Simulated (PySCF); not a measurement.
Values are calculated unless marked as measured or tabulated.
**C2H9N2OSi**

C2H9N2OSi is a small molecule (built as: C site whose three back bonds go to NHSiH3, CH3, OH; end group NH), neutral, doublet. The structure, one conformer, was relaxed in the gas phase by PBE0-D3(BJ)/def2-SVP. No frequency run checks that it is a minimum.

SMILES: CC([NH])(O)N[SiH3]

Coordinates in Å:
```
C1     -0.602    0.058    0.347
N2      0.629   -0.659    0.192
Si3     2.103    0.104   -0.356
C4     -1.687   -0.377   -0.634
O5     -1.138   -0.121    1.640
N6     -0.265    1.442    0.134
H7      0.540   -1.668    0.175
H8      3.062   -1.043   -0.452
H9      2.014    0.744   -1.704
H10     2.663    1.091    0.613
H11    -1.365   -0.194   -1.668
H12    -1.875   -1.453   -0.499
H13    -2.625    0.160   -0.436
H14    -0.380   -0.100    2.239
H15    -1.086    1.988    0.425
```

EPR values by unrestricted B3LYP, IGLO-III on C N O Si, pcH-1 on H.

(1) Predict g and the largest hyperfine couplings. Where does the spin sit?

(2) How do the isotropic couplings move with BHandHLYP?

Results:

(1) g = 2.0023, 2.0034, 2.0065. The spin sits on N6 (101 %, bonded to 1 C + 1 H) by Mulliken populations.
```json
{"atom": "N6", "isotope": "14N", "isotropic (MHz)": "31.2", "dipolar, principal values (MHz)": "-43.2, -42.6, 85.8"}
{"atom": "H15", "isotope": "1H", "isotropic (MHz)": "-60.7", "dipolar, principal values (MHz)": "-51.4, -9.2, 60.7"}
{"atom": "C4", "isotope": "13C", "isotropic (MHz)": "34.4", "dipolar, principal values (MHz)": "-4.7, -4.3, 9.0"}
{"atom": "H12", "isotope": "1H", "isotropic (MHz)": "33.6", "dipolar, principal values (MHz)": "-3.2, -1.6, 4.7"}
{"atom": "O5", "isotope": "17O", "isotropic (MHz)": "-13.5", "dipolar, principal values (MHz)": "-19.0, 9.1, 10.0"}
{"atom": "C1", "isotope": "13C", "isotropic (MHz)": "-23.3", "dipolar, principal values (MHz)": "-3.0, -1.5, 4.5"}
```

(2) N6 31.2 to 42.5 MHz, H15 -60.7 to -71.4 MHz, C4 34.4 to 37.2 MHz, H12 33.6 to 28.4 MHz.

Two timed runs behind this (inputs of 15 atoms) needed 1.8 min of wall time each, on one thread of Arm Neoverse V1. The hosts were shared with other jobs.
